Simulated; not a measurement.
Np68+, 25 electrons, occupied as [Ar] 3d7.

All-electron calculation, Dirac Kohn-Sham, PBE, spin-unpolarised, spherical densities, point nucleus; open shells are shared between the two j in proportion to 2j + 1. Program: a radial shooting solver on a logarithmic mesh with Libxc functionals.

Energy parts (hartree):
part                       energy
total                 -24207.6575
kinetic                30757.2229
electron-nucleus      -57825.9836
Hartree                 3162.9033
exchange-correlation    -301.8002

Orbitals (lengths in bohr, moments of r in powers of bohr; r(max) is where P^2 peaks; r(90%) holds 90 % of the orbital's charge):
orbital  occ.  eigenvalue (hartree)    r(max)      <r^2>  r(90%)
1s1/2       2             -4551.991  0.007950  0.0002532  0.0249
2s1/2       2             -996.0543   0.04762   0.003696  0.0876
2p1/2       2             -968.1049   0.03388   0.002540  0.0758
2p3/2       4             -818.2487   0.04290   0.003681  0.0893
3s1/2       2             -369.6691    0.1323    0.02261   0.206
3p1/2       2             -357.9405    0.1221    0.02014   0.198
3p3/2       4             -320.5229    0.1389    0.02532   0.220
3d3/2     2.8             -303.6513    0.1059    0.01861   0.195
3d5/2     4.2             -295.8380    0.1104    0.01995   0.201

The highest occupied level is 3d5/2 at -8050.2 eV. For comparison, the ionisation energy in NIST's Atomic Spectra Database is 8130 eV (theoretical). In exact Kohn-Sham theory the highest level is minus the ionisation energy; the functional's error, spin-orbit coupling or QED terms that a run lacks, the filling of open shells and the uncertainty of a tabulated value can all part the two.

Beside tabulated values, note that spin-unpolarised runs miss the spin-polarisation part of the exchange energy of open shells.

Cost: the run behind this needed 0.06 s on one thread (processor not recorded).
